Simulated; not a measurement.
Reaction: BHI2 (SMILES IBI) → BI2 (SMILES I[B]I, doublet) + H (doublet) (the B-H bond breaks)
Each species at its own B3LYP-D3(BJ)/def2-TZVP minimum.

Total energies in hartree. Radicals and triplets start from unrestricted determinants; spin-orbit coupling is neglected. Correlated methods leave the cores frozen (noble-gas shells, and filled d and f shells in the p block). Past Kr the def2 sets carry scalar-relativistic core potentials. For partners of very few electrons the exact lower level stands in for a higher one. Spin-orbit terms, left out, reach several kcal/mol for Br and I, and more for heavier atoms.

| species | HF/def2-TZVPP | CCSD(T)/def2-TZVPP | HF/def2-QZVPP | CCSD(T)/def2-QZVPP | CCSD(T)/def2-SVP | CCSDT(Q)/def2-SVP |
|---|---|---|---|---|---|---|
| 1: BHI2 (diiodoborane, SMILES IBI) | -618.63735 | -619.06647 | -618.64067 | -619.11502 | -618.90742 | -618.90892 |
| 2: BI2 (SMILES I[B]I, doublet) | -618.00198 | -618.40008 | -618.00512 | -618.44732 | -618.24571 | -618.24754 |
| 3: H (doublet) | -0.49981 | -0.49981 | -0.49998 | -0.49998 | -0.49928 | -0.49928 |

### Question
Work out the bond dissociation energy (electronic) in kcal/mol: take Hartree-Fock from def2-QZVPP, extrapolate the CCSD(T) correlation energy as X^-3 (X = 3, 4), and add CCSDT(Q) - CCSD(T) in def2-SVP. 1 hartree = 627.51 kcal/mol.

### Answer

Species 1: correlation (64·(-0.47435) - 27·(-0.42912))/37 = -0.50736; step -0.00150; E1 = -618.64067 + (-0.50736) + (-0.00150) = -619.14953
Species 2: correlation (64·(-0.44220) - 27·(-0.39810))/37 = -0.47438; step -0.00183; E2 = -618.00512 + (-0.47438) + (-0.00183) = -618.48133
Species 3: correlation (64·(0.00000) - 27·(0.00000))/37 = 0.00000; step +0.00000; E3 = -0.49998 + (0.00000) + (+0.00000) = -0.49998
-1·E1 +1·E2 +1·E3 = 0.16822 hartree = 105.6 kcal/mol.
